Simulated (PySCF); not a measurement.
A side-by-side comparison of computed properties.

First species: C7H12O.
SMILES: `C=C1CC[C@@]1(C)OC`

Second species: 2-ethoxyethyl acetate, C₆H₁₂O₃.
Cartesian coordinates in Å at the PBE0-D3(BJ)/def2-SVP level; atoms count from 1:
```
atom  x, y, z in Å
C1    -3.3720    0.9659   -0.0160
C2    -2.6691   -0.3683   -0.1759
O3    -1.5643   -0.2975   -1.0431
C4    -0.3739    0.1560   -0.4652
C5     0.4514   -1.0174    0.0424
O6     1.6063   -0.5696    0.7414
C7     2.6869   -0.2707    0.0019
C8     3.8236    0.2048    0.8587
O9     2.7159   -0.3607   -1.1966
H10   -2.7250    1.7109    0.4726
H11   -4.2788    0.8569    0.5984
H12   -3.6633    1.3615   -1.0002
H13   -2.3706   -0.7665    0.8144
H14   -3.3573   -1.1071   -0.6163
H15    0.1980    0.6919   -1.2384
H16   -0.5529    0.8625    0.3674
H17   -0.1249   -1.6088    0.7678
H18    0.7425   -1.6595   -0.8012
H19    3.7283   -0.1511    1.8915
H20    4.7721   -0.1228    0.4155
H21    3.8197    1.3057    0.8664
```

Levels: PBE0/def2-SVPD for HOMO energy, LUMO energy, HOMO–LUMO gap and static isotropic polarisability; TDDFT PBE0/def2-SVPD for lowest singlet excitation; TDA PBE0/def2-SVPD for lowest triplet excitation (Tamm–Dancoff); ΔSCF PBE0/def2-SVPD for vertical ionisation energy. Geometries: PBE0-D3(BJ)/def2-SVP. Each structure is a single optimised conformer of the isolated species, non-relativistic unless stated; the electronic structure was computed with PySCF and density fitting.

The conformers computed, where there is a choice (atom-mapped SMILES and torsion angles):
- `[CH2:1]=[C:2]1[CH2:3][CH2:4][C@@:5]1([CH3:6])[O:7][CH3:8]`: C4–C5–O7–C8 162°

The conformers of `CCOCCOC(C)=O` aren't listed.

```json
{"property": "HOMO energy", "column X": "-7.28 eV", "column Y": "-7.50 eV"}
{"property": "LUMO energy", "column X": "-0.01 eV", "column Y": "0.14 eV"}
{"property": "HOMO–LUMO gap", "column X": "7.27 eV", "column Y": "7.64 eV"}
{"property": "lowest singlet excitation", "column X": "5.90 eV", "column Y": "5.93 eV"}
{"property": "lowest triplet excitation (Tamm–Dancoff)", "column X": "4.21 eV", "column Y": "5.40 eV"}
{"property": "static isotropic polarisability", "column X": "87.3 au", "column Y": "86.4 au"}
{"property": "vertical ionisation energy", "column X": "9.08 eV", "column Y": "9.40 eV"}
```

(1) Which column belongs to which species?

(2) How does each property change from the first species to the second?

Answers

(1) Column X is the first species and column Y the second. The first has 20 atoms and 62 electrons, the second 21 and 72.

(2) HOMO energy -0.22 eV; LUMO energy +0.15 eV; HOMO–LUMO gap +0.37 eV; lowest singlet excitation +0.03 eV; lowest triplet excitation (Tamm–Dancoff) +1.19 eV; static isotropic polarisability -0.9 au; vertical ionisation energy +0.32 eV.

On the first: The ΔSCF ionisation energy exceeds −ε(HOMO) by 1.80 eV with PBE0. The polarisability is 12.94 Å³ as a volume (1 au = 0.148185 Å³), or 1.41 au for each of the 62 electrons.

On the second: The ΔSCF ionisation energy exceeds −ε(HOMO) by 1.90 eV with PBE0. S1 lies 1.71 eV below the HOMO–LUMO gap; its leading configuration is HOMO−1→LUMO, weight 0.95.

Cost: of two timed runs behind this (TDDFT PBE0/def2-SVPD; inputs of 20 to 21 atoms), the shorter took 5.4 min of wall time and the longer 5.8 min, on one thread (processor not recorded).
